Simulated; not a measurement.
Reactions of AlBrClHS (`[SH][Al]([Cl])[Br]`).

Gas-phase electronic energies from the program, PBE0-D4/def2-TZVP geometries. CCSD(T)/CBS is the MP2 limit (def2-TZVPP, def2-QZVPP) plus CCSD(T) − MP2 in def2-TZVPP, frozen cores. This one scheme is used for every species, atoms too. Functionals use def2-TZVPP. No spin–orbit coupling; open shells (•) take unrestricted orbitals. Spin–orbit coupling would lower the free atoms: a little for Cl. Elements past krypton have def2 core potentials. Bonds to Br, In, Mg are less sure, by a few kJ/mol each and by 10 to 20 or more in all where they break to atoms, as the def2 sets lack core-valence functions. Scalar relativity is left out up to krypton. Each species was taken in one conformer, which may not be the lowest.

| reaction | CCSD/CBS(def2) (kJ/mol) | MP2/CBS(def2) (kJ/mol) | ωB97X-V (kJ/mol) |
| --- | --- | --- | --- |
| `[SH][Al]([Cl])[Br]` + `[NH2][Mg][NH2]` → `[NH2][Al]([SH])[Cl]` + `[NH2][Mg][Br]` | -88 | -83 | -92 |
| `[SH][Al]([Cl])[Br]` + H–F → `[F][Al]([SH])[Cl]` + HBr | -19 | -11 | -23 |
| `[SH][Al]([Cl])[Br]` + `CNC` → `C[N](C)[Al]([SH])[Br]` + HCl | 69 | 66 | 68 |
| `[SH][Al]([Cl])[Br]` + CH₃OH → `C[O][Al]([SH])[Br]` + HCl | 25 | 27 | 24 |
| `[SH][Al]([Cl])[Br]` + `[F][In]([O][SiH3])[O][SiH3]` → `[SiH3][O][Al]([Cl])[Br]` + `[F][In]([SH])[O][SiH3]` | -105 | -101 | -103 |
| `[SH][Al]([Cl])[Br]` + H–F → `[F][Al]([Cl])[Br]` + H₂S | -64 | -56 | -65 |
| `[SH][Al]([Cl])[Br]` + H₂S → `[SH][Al]([SH])[Cl]` + HBr | 50 | 49 | 46 |
| `[SH][Al]([Cl])[Br]` + CH₄ → `[CH3][Al]([SH])[Br]` + HCl | 158 | 162 | 157 |
| `[SH][Al]([Cl])[Br]` → `[SH][Al][Br]`• + Cl• | 487 | 516 | 493 |
| `[SH][Al]([Cl])[Br]` + `C[N](C)[In]([OH])[Cl]` → `C[N](C)[Al]([SH])[Br]` + `[OH][In]([Cl])[Cl]` | -29 | -24 | -36 |

Question: Give the CCSD(T)/CBS values in the same order. (Best estimate.)

Answer: The calculation gave: -85, -17, 66, 25, -101, -60, 48, 157, 495, -28 kJ/mol.

Largest T1 diagnostic: 0.016, for `[F][In]([O][SiH3])[O][SiH3]`.

Wall times of runs on species here (2 to 13 atoms): PBE0-D4/def2-TZVPP single point (23 runs), 0.15 to 8.6 s each on 2 to 4 threads, plus one NVIDIA H100 GPU for 3 of the runs; CCSD(T)/def2-QZVPP single point (6 runs), 0.75 to 87 s each on 2 threads; PBE0-D4/def2-TZVP relaxation (23 runs), 0.6 s to 2 min each on 2 to 4 threads, plus one NVIDIA H100 GPU for 3 of the runs; PBE0-D4/def2-TZVP vibrational analysis (20 runs), 1.2 s to 4.4 min each on 2 to 4 threads. They ran on various AMD EPYC and Arm Neoverse processors (where recorded). Some hosts and some GPUs were shared, and the program was a development build.
